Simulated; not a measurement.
Values are calculated unless marked as measured or tabulated.
Hs2+, configuration [Rn] 5f14 6d5 7s1.

Code: a radial shooting solver on a logarithmic mesh with Libxc functionals. Model: Dirac Kohn-Sham, PBE, spin-unpolarised, spherical densities, finite nucleus; open shells fill j = l - 1/2 first; Fermi nuclear charge, rms radius 5.97 fm (estimated from 0.836 A^(1/3) + 0.57 fm).

Energy parts (hartree):
| part | energy |
|---|---|
| total | -42860.3234 |
| kinetic | 58843.8947 |
| electron-nucleus | -116465.3601 |
| Hartree | 15413.3466 |
| exchange-correlation | -652.2046 |

Orbitals (lengths in bohr, moments of r in powers of bohr; r(90%) holds 90 % of the orbital's charge):
orbital,occ.,eigenvalue (hartree),r(90%),<r^4>
1s1/2,2,-6375.690,0.0199,7.873e-08
2s1/2,2,-1273.014,0.0695,9.692e-06
2p1/2,2,-1238.147,0.0589,5.157e-06
2p3/2,4,-913.5791,0.0759,0.00001385
3s1/2,2,-337.7807,0.169,0.0003470
3p1/2,2,-320.9227,0.161,0.0002824
3p3/2,4,-243.1174,0.193,0.0005761
3d3/2,4,-216.6638,0.171,0.0003495
3d5/2,6,-202.7625,0.179,0.0004208
4s1/2,2,-94.70222,0.351,0.006579
4p1/2,2,-86.56388,0.349,0.006393
4p3/2,4,-64.73253,0.407,0.01185
4d3/2,4,-52.01474,0.405,0.01140
4d5/2,6,-48.35397,0.420,0.01329
4f5/2,6,-31.62546,0.405,0.01128
4f7/2,8,-30.56567,0.412,0.01212
5s1/2,2,-23.94960,0.688,0.09906
5p1/2,2,-20.39862,0.707,0.1099
5p3/2,4,-14.35125,0.826,0.2050
5d3/2,4,-9.17004,0.899,0.2852
5d5/2,6,-8.29712,0.938,0.3375
5f5/2,6,-2.32572,1.21,0.9663
5f7/2,8,-2.16074,1.25,1.083
6s1/2,2,-4.49145,1.45,1.971
6p1/2,2,-3.29771,1.59,2.795
6p3/2,4,-2.17600,1.95,6.303
6d3/2,4,-0.87832,2.76,24.93
6d5/2,1,-0.79646,2.94,32.20
7s1/2,1,-0.86358,3.60,72.30
7p1/2,0,-0.61248,4.27,142.4
7p3/2,0,-0.48182,5.11,293.4

The highest occupied level is 6d5/2 at -21.673 eV. For comparison, the ionisation energy in NIST's Atomic Spectra Database is 29.3 eV (semi-empirical). In exact Kohn-Sham theory the highest level is minus the ionisation energy, but local and semilocal functionals leave it too shallow, through self-interaction and a potential that decays too fast; potentials with the right tail come closer.

Beside tabulated values, note that spin-unpolarised runs miss the spin-polarisation part of the exchange energy of open shells.

Cost: the run behind this took 0.22 s of wall time on one thread (processor not recorded).
